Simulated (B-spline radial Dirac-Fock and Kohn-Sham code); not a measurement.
## Auger decay of the M1 hole in Es⁴⁺

System: Es⁴⁺, configuration 1s2 2s2 2p6 3s2 3p6 3d10 4s2 4p6 4d10 4f14 5s2 5p6 5d10 5f9 6s2 6p6, inside a Watson sphere of charge -4 and radius 2.4 Å (a model of the Madelung potential; inside it an electron's potential energy is raised by 24.0 eV).

These are calculated numbers from a radial B-spline solver; the model is independent-particle radiative and Coulomb Auger rates from relativistic LDA hole-state orbitals, with Dirac-Fock energies. Kinetic energies are configuration averages from the vacuum level; the two-hole energies are estimated from single-hole states.

```
transition  kinetic energy (eV)  width (meV)  share (%)
   M1-M2O2                 3.15          388        1.9
   M1-M2O3                94.62          411        2.0
   M1-M2O4                218.3          239        1.2
   M1-M2O5                232.3          302        1.5
   M1-M3N3                296.9          625        3.1
   M1-M4N1                390.6          553        2.7
   M1-M5N1                639.3          741        3.7
   M1-M3N5                665.9          532        2.6
   M1-M4N3                944.7          232        1.1
   M1-M3N6               1069.0         4310       21.3
   M1-M3N7               1087.6         5110       25.2
   M1-M5N3               1193.8          264        1.3
   M1-M3O1               1217.8          234        1.2
   M1-M3O2               1299.9          248        1.2
   M1-M4N5               1314.4          212        1.0
   M1-M5N4               1498.3          249        1.2
   M1-M5N5               1564.5          326        1.6
   M1-M3O6               1665.6          260        1.3
   M1-M3O7               1667.8          300        1.5
   M1-M4N6               1721.3          209        1.0
   M1-M4N7               1736.6          204        1.0
   M1-M5N6               1967.1          263        1.3
   M1-M5N7               1986.8          377        1.9
   M1-N1N5               4055.2          212        1.0
```

Coster-Kronig rates are the weakest part of this model and often come out 1.5 to 2.5 times too large. The listed channels hold 83 % of the non-radiative rate. Summed by principal shells, of 20.2 eV in all: MMN 72.5 %, MMO 16.5 %, MNN 6.6 %, MNO 2.1 %, MMP 1.9 %, MNP 0.2 %.
